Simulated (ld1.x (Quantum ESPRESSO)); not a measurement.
## LDA (PZ) ultrasoft dataset for fermium, scalar-relativistic all-electron reference.

The input file (ld1.x (Quantum ESPRESSO) 7.5):

```
&input
   title='Fm', zed=100., rel=1, dft='PZ', iswitch=3,
   config='[Rn] 5f12 6d0 7s2 7p0',
   nld=4, rlderiv=4.75, eminld=-2.0, emaxld=5.0, deld=0.02
 /
 &inputp
   pseudotype=3, tm=.true., lloc=-2, rcloc=2.05,
   nlcc=.false.,
   which_augfun='PSQ', rmatch_augfun=0.85,
   file_pseudopw='Fm.UPF', file_wfcaegen='ae.wfc', file_wfcncgen='nc.wfc', file_beta='beta', file_chi='chi', file_wfcusgen='us.wfc'
 /
8
7S  1  0   2.00   0.00  3.00  3.40  0.0
7S  1  0   0.00   3.10  3.00  3.40  0.0
7P  2  1   0.00   0.00  3.30  4.40  0.0
7P  2  1   0.00   2.00  3.30  4.40  0.0
6D  3  2   0.00   0.00  0.75  0.85  0.0
6D  3  2   0.00   0.30  0.75  0.85  0.0
5F  4  3  12.00   0.00  1.15  1.60  0.0
5F  4  3   0.00   3.90  1.15  1.60  0.0
 &test
   configts(1)='5f12 6d0 7s2 7p0'
 /
```

Command:

```bash
ld1.x < Fm.in > Fm.out
```

Output (shortened: banner, matrices, multipoles, cross overlaps and the repeated all-electron block are left out):

```
[... start of the log left out ...]
     s(5S/5S) =  1.000000  <r> =   0.5656  <r2> =    0.3576  r(max) =   0.5392
     s(5P/5P) =  1.000000  <r> =   0.6430  <r2> =    0.4642  r(max) =   0.6110
     s(4D/4D) =  1.000000  <r> =   0.3151  <r2> =    0.1141  r(max) =   0.2922
     s(6S/6S) =  1.000000  <r> =   1.2498  <r2> =    1.7481  r(max) =   1.1415
     s(5D/5D) =  1.000000  <r> =   0.7432  <r2> =    0.6275  r(max) =   0.6753
     s(4F/4F) =  1.000000  <r> =   0.3047  <r2> =    0.1078  r(max) =   0.2484
     s(6P/6P) =  1.000000  <r> =   1.6116  <r2> =    2.9428  r(max) =   1.3942
     s(5F/5F) =  1.000000  <r> =   1.1257  <r2> =    1.6002  r(max) =   0.8248
     s(6D/6D) =  1.000000  <r> =   4.0126  <r2> =   20.9049  r(max) =   2.4165
     s(7S/7S) =  1.000000  <r> =   3.7941  <r2> =   16.4160  r(max) =   3.1419
     s(7P/7P) =  1.000000  <r> =   6.1768  <r2> =   44.3178  r(max) =   4.9895

     ------------------------ End of All-electron run ------------------------

     --------------------- Generating US pseudopotential ---------------------

      Generating local potential from pseudized AE potential:
      Matching radius rcloc =   2.0500
      Enforcing V''(0)=0 (lloc=-2)

      Local pseudo, rcloc= 2.054 Estimated cut-off energy=     7.71 Ry
      Wfc-us  7S rcutus= 3.387  Estimated cut-off energy=     3.97 Ry
      Wfc-us  7S rcutus= 3.387  Estimated cut-off energy=    10.29 Ry
      Wfc-us  7P rcutus= 4.348  Estimated cut-off energy=     3.85 Ry
      Wfc-us  7P rcutus= 4.348  Estimated cut-off energy=     8.61 Ry
      Wfc-us  6D rcutus= 0.856  Estimated cut-off energy=   201.26 Ry
      Wfc-us  6D rcutus= 0.856  Estimated cut-off energy=   203.39 Ry
      Wfc-us  5F rcutus= 1.600  Estimated cut-off energy=    62.42 Ry
      Wfc-us  5F rcutus= 1.600  Estimated cut-off energy=    53.28 Ry

 %%%%%%%%%%%%%%%%%%%%%%%%%%%%%%%%%%%%%%%%%%%%%%%%%%%%%%%%%%%%%%%%%%%%%%%%%%%%%%
     Error in routine find_q (1):
     problem finding q
 %%%%%%%%%%%%%%%%%%%%%%%%%%%%%%%%%%%%%%%%%%%%%%%%%%%%%%%%%%%%%%%%%%%%%%%%%%%%%%

     stopping ...
```

The run stopped because no Bessel wave vectors were found that match the logarithmic derivative at the chosen radius.

The run took about 0.22 s on one core of a shared server CPU.
